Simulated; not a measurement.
Reaction (atomization): `OC[O][Zn][Br]` → Br• + C• + 3 H• + 2 O• + Zn (atom)

Computed with an electronic-structure code on PBE0-D4/def2-TZVP structures; ΔE is electronic, products minus reactants. CCSD(T)/CBS adds triple-zeta CCSD(T) − MP2 to the extrapolated MP2 energy (def2 sets, frozen cores). This one scheme is used for every species, atoms too. DFT in def2-TZVPP. HSE06 is defined as in plane-wave codes. No spin–orbit coupling; open shells (•) take unrestricted orbitals. Spin–orbit coupling would lower the free atoms: a little for C, O; clearly for Br. Bonds to Br, Zn are less sure, by a few kJ/mol each and by 10 to 20 or more in all where they break to atoms, as the def2 sets lack core-valence functions. Scalar relativity is left out up to krypton. Each species was taken in one conformer, which may not be the lowest. Close contacts that the SMILES don't draw, and that count in the energies: Zn···O 2.23 Å in `OC[O][Zn][Br]`.

```tsv
level	ΔE (kcal/mol)
r2SCAN-D4	647.0
HSE06-D4	640.5
PBE-QIDH	638.5
BLYP	623.3
r2SCAN	646.1
r2SCAN0	629.6
CAM-B3LYP	636.3
CCSD/def2-TZVPP	610.2
```

Task: What does CCSD(T)/CBS give? (Estimate.)

Result: Computed: +645.8 kcal/mol. The listed levels differ from it by 1.2, -5.3, -7.3, -22.5, 0.3, -16.2, -9.5, -35.6 kcal/mol.

Largest T1 diagnostic among the species: 0.017.

From r2SCAN to r2SCAN0 (25 % exact exchange), in def2-TZVPP and without D4, ΔE moves by −16.5 kcal/mol: exact exchange takes away binding that semilocal exchange gives to molecules. Leaving LDA and LC-ωPBE aside and taking each functional with its dispersion term where it has one, the values, not all of them listed here, spread over 50.1 kcal/mol, from BHLYP-D4 to PBE-D4. LDA lies +105.5 kcal/mol from PBE without D4, its usual overbinding. The D4 term adds +6.1 kcal/mol with B3LYP and +3.2 kcal/mol with PBE0; it sums over pairs of atoms, weighted by their polarisabilities, and B3LYP, whose exchange is more repulsive, gets the larger term.

B3LYP here is the variant with VWN-RPA as its local correlation; programs differ in this.

For atomizations the MP2-based limit and the directly extrapolated one differ by several kJ/mol either way, and by 10 to 25 for some Ge, Se and Sn compounds, so smaller differences from it don't rank the levels.

Wall times of runs on species here (8 atoms): PBE-D4/def2-TZVPP single point, 3.9 s; LC-wPBE/def2-TZVPP single point, 4.1 s; BHLYP-D4/def2-TZVPP single point, 6 s; r2SCAN-D4/def2-TZVPP single point, 8 s; PBE0-D4/def2-TZVP relaxation, 2.1 min; PBE0-D4/def2-TZVP vibrational analysis, 3.6 min. They ran on 4 threads of Arm Neoverse V1. The hosts were shared with other jobs. The program was a development build.
